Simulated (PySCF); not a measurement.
This PySCF input asks for the NMR shieldings of `[AsH]1[C@H](C[AsH2])CCC1`, C$_{5}$H$_{12}$As$_{2}$; the geometry comes from GFN2-xTB.

```python
import basis_set_exchange as bse
import numpy as np
from pyscf import gto, dft
from pyscf.prop import nmr

atoms = """
As    3.240941   -0.217494    0.093262
C     1.411164   -0.664003   -0.538024
C     0.371798   -0.502260    0.566062
C    -1.005991   -1.021516    0.152010
C    -1.653684    0.017402   -0.756220
C    -1.612080    1.365650   -0.039398
As    0.077588    1.422152    1.029845
H     3.071993    1.270977   -0.057507
H     3.834666   -0.271234   -1.293264
H     1.160802   -0.048503   -1.407073
H     1.431044   -1.710361   -0.872820
H     0.721389   -1.044827    1.455364
H    -0.933235   -1.991440   -0.348733
H    -1.627791   -1.145254    1.044819
H    -1.094750    0.075421   -1.693755
H    -2.679213   -0.265687   -1.003899
H    -2.466042    1.473375    0.631864
H    -1.652466    2.191163   -0.754983
H    -0.605936    1.075689    2.338061
"""
names = dict.fromkeys(["As", "C", "H"], "pcSseg-1")
basis = {el: gto.basis.parse(bse.get_basis(n, elements=[el], fmt="nwchem")) for el, n in names.items()}
mol = gto.M(atom=atoms, basis=basis, charge=0, verbose=0)
mf = dft.RKS(mol, xc="PBE0")
mf.grids.level = 2
mf.grids.alignment = dft.numint.BLKSIZE   # the property module wants whole blocks of grid points
mf.conv_tol = 1e-9
mf.kernel()

calc = nmr.RKS(mf)   # GIAO
C = mf.mo_coeff
Co = C[:, mf.mo_occ > 0]
resp = mf.gen_response(singlet=True, hermi=2)
def vind(x):   # induced exchange potential for any number of trial vectors
    d = np.einsum("pi,xij,qj->xpq", C, 2 * x.reshape(-1, C.shape[1], Co.shape[1]), Co, optimize=True)
    return np.einsum("xpq,pi,qj->xij", resp(d - d.transpose(0, 2, 1)), C, Co, optimize=True).ravel()
mo1, _ = nmr.rhf.solve_mo1(calc, with_cphf=vind)
sigma = calc.kernel(mo1)
for i, s in enumerate(sigma):   # ppm
    print("%2d %-2s %9.2f" % (i, mol.atom_pure_symbol(i), np.trace(s) / 3))
```

Q: What does it print?

A: 
```
 0 As   1734.25
 1 C     162.62
 2 C     141.69
 3 C     139.60
 4 C     156.19
 5 C     164.82
 6 As   1499.76
 7 H      28.24
 8 H      28.53
 9 H      29.46
10 H      30.42
11 H      29.06
12 H      29.73
13 H      29.85
14 H      30.08
15 H      29.55
16 H      29.78
17 H      29.87
18 H      28.19
```

These numbers come from an equivalent density-fitted implementation of the same equations, which agrees with the script to about 0.01 ppm for H and up to a few tenths of a ppm for heavy atoms, so last digits may differ.

Relativistic effects, spin–orbit coupling among them, are left out; they matter for As and for the light atoms bonded to it.

Size and cost of the density-fitted run: 227 basis functions, 100 s wall time on 1 thread of an Arm Neoverse N1, shared host; peak memory 1 GiB.
